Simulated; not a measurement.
Results of a calculation; reference values are marked as such.
Problem. Excited configurations of the mendelevium ion Md3+: one electron is placed in a higher orbital outside [Rn] 5f11. The ground configuration is [Rn] 5f12. Level of theory: scalar-relativistic Kohn-Sham, PBE, spin-unpolarised, spherical densities, finite nucleus; Fermi nuclear charge, rms radius 5.89 fm (estimated from 0.836 A^(1/3) + 0.57 fm) (a radial shooting solver on a logarithmic mesh with Libxc functionals). Excitation = E - E(ground); binding = E(ion) - E, where the ion is the core of charge +4; n* = 4/sqrt(2 binding) in atomic units, and the quantum defect is n - n*.

| outer orbital | excitation (eV) | binding (eV) | n* | quantum defect | eigenvalue (eV) | <r> (bohr) |
|---|---|---|---|---|---|---|
| 6d | 13.909 | 30.326 | 2.679 | 3.321 | -25.312 | 2.211 |
| 6f | 30.318 | 13.916 | 3.955 | 2.045 | -11.633 | 4.386 |
| 7s | 13.427 | 30.808 | 2.658 | 4.342 | -26.947 | 2.808 |
| 7p | 21.490 | 22.744 | 3.094 | 3.906 | -19.829 | 3.531 |
| 7f | 35.064 | 9.171 | 4.872 | 2.128 | -7.971 | 7.602 |

Estimate the row for 7d.

Solution. excitation (eV) 29.056; binding (eV) 15.179; n* 3.787; quantum defect 3.213; eigenvalue (eV) -13.278; <r> (bohr) 4.857. The Delta-SCF ionisation energy is 44.235 eV (NIST Atomic Spectra Database: 40.0 eV, semi-empirical). Self-interaction in the functional shifts the binding energies and quantum defects, so they are the method's values and not measured ones. Spin polarisation and multiplet splitting are left out, so open shells lie too high by an amount that depends on their filling. Spin-orbit splitting is averaged out at the scalar-relativistic level.

Beside tabulated values, note that spin-unpolarised runs miss the spin-polarisation part of the exchange energy of open shells, and scalar-relativistic runs lack spin-orbit coupling.

Timing: 8 timed runs behind this took 0.2 to 0.24 s of wall time each (median 0.21 s), on one thread (processor not recorded).
